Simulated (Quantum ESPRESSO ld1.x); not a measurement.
Cf95+, configuration [He] 2s1. Calculated with ld1.x of Quantum ESPRESSO 7.5: scalar-relativistic Kohn-Sham, revPBE, spin-unpolarised, spherical densities, point nucleus; without spin polarisation the odd electron is poorly described.

Normalised radial functions P(r) = r R(r), r in bohr:

r	1s	2s
0.000979	3.5837	1.4607
0.001295	4.2251	1.7064
0.0017	4.9109	1.9588
0.00225	5.6597	2.2162
0.002977	6.4108	2.4424
0.003907	7.0795	2.5894
0.00517	7.6115	2.6027
0.00684	7.8650	2.3929
0.008978	7.7222	1.8870
0.01188	7.0791	0.9809
0.01572	5.9244	-0.3253
0.02063	4.4417	-1.8586
0.0273	2.8243	-3.4019
0.03612	1.4570	-4.4401
0.04741	0.5882	-4.5465
0.06273	0.1615	-3.6460
0.083	0.0274	-2.1873
0.1089	0.0027	-0.9421
0.1441	0.0001	-0.2505

1s: eigenvalue -150239 eV, 0 radial nodes, <r> = 0.0123 bohr, 90 % of the charge inside 0.0230 bohr. 2s: eigenvalue -38397 eV, 1 radial node at r = 0.0148 bohr, <r> = 0.0501 bohr, 90 % of the charge inside 0.0782 bohr.

Cost: the run behind this took 0.65 s of wall time on one thread of Intel Xeon at 2.6 GHz. The host was shared, so the time is rough.
